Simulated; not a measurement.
Cost and result for the atomization energy of C$_{3}$H$_{7}$BSi, SMILES `C=CB1C[SiH2]1` (12 atoms, 12 bonds).

Cartesian coordinates in Å:
```
C -0.215 -1.678 -1.613
C -0.518 -1.369 -0.348
B 0.134 -0.186 0.367
C -0.171 0.693 1.555
Si 0.731 1.625 0.070
H 0.509 -1.087 -2.167
H -0.665 -2.518 -2.135
H -1.241 -1.996 0.174
H 0.628 0.948 2.257
H -1.147 0.748 2.034
H 1.933 2.265 0.654
H 0.022 2.554 -0.848
```

The species carries charge 0 and has multiplicity 1. Geometry: relaxed with PBE0-D4/def2-TZVP. It is one conformer, not always the lowest. Program: an electronic-structure code. All runs use 4 threads of an Arm Neoverse V2 on a shared host. Times are those of one run each, without the atoms' runs, and a repeat can differ threefold. Electronic energies, without spin–orbit coupling; frozen cores. CCSD(T)/CBS adds CCSD(T) − MP2 in def2-TZVPP to the MP2 limit, and its time is that of the two runs behind it. T1 = 0.013. B3LYP takes the VWN-RPA correlation (the form of Gaussian; ORCA's B3LYP/G).

CCSD(T)/CBS is a level of theory with its own doubt, some kJ/mol a heavy atom from the limit and from the frozen cores, so smaller differences don't rank the functionals.

```
                             level  functions  wall time
   PBE-D4/def2-TZVPP (with forces)        264      2.7 s
                PBE0-D4/def2-TZVPP        264      2.9 s
 B3LYP-D4/def2-TZVPP (with forces)        264      4.7 s
r2SCAN-D4/def2-TZVPP (with forces)        264        5 s
                 B2PLYP/def2-TZVPP        264        6 s
                ωB97X-V/def2-TZVPP        264        8 s
  ωB97M-V/def2-TZVPP (with forces)        264       12 s
                    MP2/def2-QZVPP        508       26 s
                CCSD(T)/def2-TZVPP        264    2.4 min
                 CCSD(T)/CBS(def2)          –    2.8 min
```

Question: What atomization energy does each give, and how far from CCSD(T)/CBS? (An estimate is asked.)

Answer: Computed: 
```csv
level,atomization (kJ/mol),difference from CCSD(T)/CBS,per bond
PBE-D4/def2-TZVPP (with forces),4685.9,121.8,10.2
PBE0-D4/def2-TZVPP,4622.8,58.7,4.9
B3LYP-D4/def2-TZVPP (with forces),4591.3,27.2,2.3
r2SCAN-D4/def2-TZVPP (with forces),4615.8,51.7,4.3
B2PLYP/def2-TZVPP,4539.4,-24.7,-2.1
ωB97X-V/def2-TZVPP,4586.7,22.6,1.9
ωB97M-V/def2-TZVPP (with forces),4596.1,32.0,2.7
MP2/def2-QZVPP,4583.6,19.5,1.6
CCSD(T)/def2-TZVPP,4460.2,-103.9,-8.7
CCSD(T)/CBS(def2),4564.1,0.0,0.0
```

The D4 term adds +38.7 kJ/mol with B3LYP and +20.4 kJ/mol with PBE0; it sums over pairs of atoms, weighted by their polarisabilities, and B3LYP, whose exchange is more repulsive, gets the larger term. From PBE to PBE0 (25 % exact exchange), in def2-TZVPP and without D4, the atomization energy moves by −59.4 kJ/mol: exact exchange takes away binding that semilocal exchange gives to molecules. In def2-TZVPP, CCSD(T) changes the Hartree–Fock value by +1019.6 kJ/mol (the triples alone add +69.2 kJ/mol) and MP2 changes it by +1081.8 kJ/mol; breaking electron pairs costs correlation energy, which Hartree–Fock lacks.
